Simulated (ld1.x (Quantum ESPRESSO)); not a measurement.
**Logarithmic derivatives: N (Z = 7), ultrasoft**

ld1.x (Quantum ESPRESSO) 7.5 input, shortened:

```
&input
   title='N', zed=7., rel=1, dft='PBESOL', iswitch=3,
   config='[He] 2s2 2p3 3d-2'
 /
 &inputp
   pseudotype=3, tm=.true., lloc=-1, rcloc=1.35,
   nlcc=.false.
 /
6
2S  1  0   2.00   0.00  0.95  1.20  0.0
2S  1  0   0.00  -0.75  0.95  1.20  0.0
2P  2  1   3.00   0.00  1.20  1.35  0.0
2P  2  1   0.00   0.65  1.20  1.35  0.0
3D  3  2  -2.00   0.40  0.85  1.00  0.0
3D  3  2  -2.00   1.40  0.85  1.00  0.0
 &test
   configts(1)='2s2 2p3'
 /
```

The phase is arctan(r·u′/u) with u = r·R(r), unwrapped; energies in Ry, scanned from -3 to 5 Ry. A pole is an energy at which the radial function vanishes at the test radius. The pseudo phase is shifted by a multiple of π to meet the all-electron one at the reference energy, and phase errors are pseudo minus all-electron; the curves can meet again beyond the range given. Levels narrower than the energy grid can be missing from the lists of poles.

```tsv
channel	radius (bohr)	reference energy (Ry)	poles, all-electron	poles, pseudo	unbroken range about the reference energy with phases within 0.05 rad	phase error 1 Ry above the reference energy (rad)
s	1.51	-1.36	1.20	1.20	the whole range	-0.000
p	1.51	-0.52	1.56	1.56	the whole range	+0.000
d	1.51	0.40	none	none	the whole range	-0.000
```

The ghost test of this file was not conclusive.

Phases in the p channel:

| E (Ry) | all-electron | pseudo |
| --- | --- | --- |
| -3.00 | 1.090 | 1.091 |
| -2.76 | 1.056 | 1.056 |
| -2.52 | 1.013 | 1.014 |
| -2.28 | 0.960 | 0.960 |
| -2.04 | 0.891 | 0.892 |
| -1.80 | 0.800 | 0.800 |
| -1.56 | 0.674 | 0.674 |
| -1.32 | 0.495 | 0.495 |
| -1.08 | 0.242 | 0.242 |
| -0.84 | -0.092 | -0.092 |
| -0.60 | -0.456 | -0.456 |
| -0.36 | -0.771 | -0.771 |
| -0.12 | -1.003 | -1.003 |
| 0.12 | -1.167 | -1.167 |
| 0.36 | -1.284 | -1.284 |
| 0.60 | -1.371 | -1.371 |
| 0.84 | -1.437 | -1.437 |
| 1.08 | -1.490 | -1.490 |
| 1.32 | -1.534 | -1.534 |
| 1.56 | -1.571 | -1.571 |
| 1.80 | -1.604 | -1.604 |
| 2.04 | -1.633 | -1.632 |
| 2.28 | -1.659 | -1.659 |
| 2.52 | -1.684 | -1.683 |
| 2.76 | -1.707 | -1.706 |
| 3.00 | -1.730 | -1.729 |
| 3.24 | -1.752 | -1.751 |
| 3.48 | -1.775 | -1.774 |
| 3.72 | -1.798 | -1.796 |
| 3.96 | -1.823 | -1.820 |
| 4.20 | -1.848 | -1.844 |
| 4.44 | -1.876 | -1.870 |
| 4.68 | -1.906 | -1.899 |
| 4.92 | -1.939 | -1.929 |

The calculation behind this took 2.4 s of wall time on one thread (processor not recorded).
